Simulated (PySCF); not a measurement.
**Spin states of SbAt**

Unrestricted PBE0; PySCF, scalar-relativistic core potentials, basis sets Sb cc-pVDZ-PP with ECP28, At cc-pVDZ-PP with ECP60. Outer shells of the fragments: Sb 4d10 5s2 5p3; At 5d10 6s2 6p5.

Followed along the bond (rough minima from three points):

| 2Ms+1 | unpaired | ⟨S²⟩ at the start | R at minimum (Å) | Te (eV) |
| --- | --- | --- | --- | --- |
| 3 | π ↑↑ | 2.01 | 2.81 | 0.00 |
| 1 | π ↑↓ | 1.01 | 2.80 | 0.30 |
| 1 | none | 0.00 | 2.78 | 1.16 |
| 5 | σ ↑, π ↑↑↑ | 6.00 | none in the scan | ≤ 2.96 |

Solutions found at the starting distance of 2.790 Å, counted from the lowest of them; the search is not exhaustive and high or unbound solutions are not listed, so other states can lie among these:

| 2Ms+1 | unpaired | term | E (eV) | ⟨S²⟩ | ⟨Lz²⟩ | μ (D) |
| --- | --- | --- | --- | --- | --- | --- |
| 3 | π ↑↑ | ³Σ⁻ | 0.00 | 2.01 | 0.00 | -1.21 |
| 1 | π ↑↓ | mixed | 0.30 | 1.01 | 2.01 | -1.06 |
| 1 | none | mixed | 1.16 | 0.00 | 2.00 | -0.63 |
| 3 | σ ↑, π ↑ | ³Π | 2.37 | 2.03 | 1.01 | -1.62 |
| 1 | σ ↓, π ↑ | mixed | 2.61 | 1.01 | 1.01 | -1.55 |
| 3 | π ↑↑ | mixed | 3.56 | 2.00 | 2.01 | 4.17 |
| 5 | σ ↑, π ↑↑↑ | ⁵Π | 3.78 | 6.00 | 1.00 | 2.56 |
| 3 | σ ↑, π ↑ | ³Π | 3.94 | 2.01 | 1.00 | 1.82 |
| 5 | σ ↑↑, π ↑↑ | ⁵Σ⁻ | 3.97 | 6.00 | 0.00 | 0.10 |
| 1 | σ ↓, π ↑ | mixed | 4.14 | 1.01 | 1.00 | 1.92 |
| 3 | σ ↑, π ↑↑↓ | mixed | 4.37 | 3.01 | 3.02 | 2.67 |
| 1 | σ ↓↓, π ↑↑ | mixed | 4.85 | 2.01 | 0.00 | 0.44 |
| 5 | σ ↑↑, π ↑↑ | mixed | 8.40 | 6.00 | 2.01 | 6.89 |

A term symbol is given only where ⟨S²⟩ and ⟨Lz²⟩ are close to those of a pure state; real π, δ and φ orbitals otherwise mix terms. A positive dipole means Sb(−)At(+).

These are scalar-relativistic numbers at best; spin–orbit coupling would shift them, the dissociation energy most. Counting both spins, an empty level lies below a filled one in some of these solutions, because spin and occupation are held.

Cost: the PySCF run behind this (2 atoms in its input) took 12 s of wall time on one thread of Arm Neoverse V1. The host was shared with other jobs, which can slow a run.
